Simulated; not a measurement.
Input for the program: U-wB97X-V/cc-pVTZ on FGaH4O (SMILES O.[F][GaH2]), a point of a bond scan (R = 1.246 Å).

Input:
```yaml
crystal:
  periodic: [false, false, false]
  atoms:
    - {symbol: Ga, position_ang: [0.35456496, -0.41925866, -0.04569609]}
    - {symbol: H, position_ang: [0.57313387, -1.03797068, 1.01347874]}
    - {symbol: H, position_ang: [1.26663665, -0.18702205, -1.29555498]}
    - {symbol: F, position_ang: [-1.41404782, -0.28321277, -0.43270988]}
    - {symbol: O, position_ang: [0.03842161, 1.62799176, 0.61154418]}
    - {symbol: H, position_ang: [-0.90847460, 1.59971507, 0.38587673]}
    - {symbol: H, position_ang: [0.44160570, 2.30195500, 0.05002015]}
basis:
  gaussian:
    orbitals: cc-pVTZ
hamiltonian:
  xc: {name: wB97X-V}
magnetization: {spin_polarized: true, initial_magnetization: 0}
```

Program output:

```
WARN dft: RAYON_NUM_THREADS=1 ignored (pool sized by the plan → 1); use --threads N
Functional definition: wB97X-V
integrals: 0.09 GiB planned
945 factors; their error is unknown
integrals: 0.13 GiB planned
220 factors; integrals over basis functions are off by at most 5.5e-6 eV
mean field: 1.19 GiB planned
mean field evaluation 1: about -57199.3799 eV, gradient 3.8e1 eV
mean field evaluation 2: about -57198.5639 eV, gradient 4.5e1 eV
mean field evaluation 4: about -57203.7662 eV, gradient 1.7e0 eV
mean field evaluation 8: about -57203.7750 eV, gradient 6.1e-2 eV
mean field evaluation 16: about -57203.8977 eV, gradient 1.2e-5 eV
mean field -57203.89768163 eV, -2102.2044656056 hartree, gradient 1.2e-5 eV, S^2 0.000000; 0 other end points of the search recorded, 0 dependent functions left out
reference -57203.89767953 eV, -2102.2044655281 hartree; 26, 26 occupied and 133, 133 virtual orbitals, 945 factors
Total energy: -57203.89767953 eV, -2102.2044655281 hartree
```

The run converged.

Cost: around 15 core-seconds (rough).
